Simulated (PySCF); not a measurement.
Isomers C5H8N2O2Si:

A. SMILES C=Cc1nc(OC[SiH3])no1
B. SMILES C/C(C#N)=N/[SiH2]CC(=O)O
C. `C=Cc1nc(CO[SiH3])no1`

Spectrum 1. ¹³C{¹H} NMR (computed): δ 175.9 (C), 158.4 (C), 115.9 (C), 35.5 (CH3), 25.1 (CH2).

Spectrum 2. ¹³C{¹H} NMR (computed): δ 183.6 (C), 181.3 (C), 134.9 (CH2), 131.0 (CH), 58.8 (CH2).

Spectrum 3. ¹³C{¹H} NMR (computed): δ 183.7 (C), 174.9 (C), 139.3 (CH2), 127.2 (CH), 60.7 (CH2).

Level of theory: geometry: GFN2-xTB, shieldings: GIAO PBE0/pcSseg-1, in PySCF 2.14 (averaged over atoms made equivalent by symmetry, fast rotation or ring inversion, relativity neglected, no solvent, single conformer).

δ = σ(ref) − σ, references computed at the same level: ¹³C against TMS. Acid and N–H amide carbonyl carbons lie up to 10 ppm further downfield in solution (hydrogen bonding). Shifts are as computed. Against solution values, carbons near 30 ppm lie about +3 ppm off and those near 130 ppm about +5 ppm. Of 1309 compounds with measured shifts, 239 miss one by over three times the rms of a fit or turn the order of signals round; such compounds aren't used in these exercises.

Which spectrum belongs to which compound?

## Answers

1–B, 2–A, 3–C.

- Spectrum 1 (B): 5 ¹³C signals; δC 175.9 is a carboxylic acid carbon; δC 115.9 is a nitrile carbon.
- Spectrum 2 (A): 5 ¹³C signals; δC 183.6 is an aromatic carbon bearing oxygen; δC 134.9 is a terminal =CH2 carbon.
- Spectrum 3 (C): 5 ¹³C signals; δC 139.3 is a terminal =CH2 carbon; δC 127.2 is an alkene CH.

Run times: 3 timed runs behind this (PBE0/pcSseg-1 NMR shielding; inputs of 18 atoms) needed 41 to 87 s of wall time each, on one thread of Arm Neoverse N1 or Arm Neoverse V1. The hosts were shared with other jobs, which can slow a run.
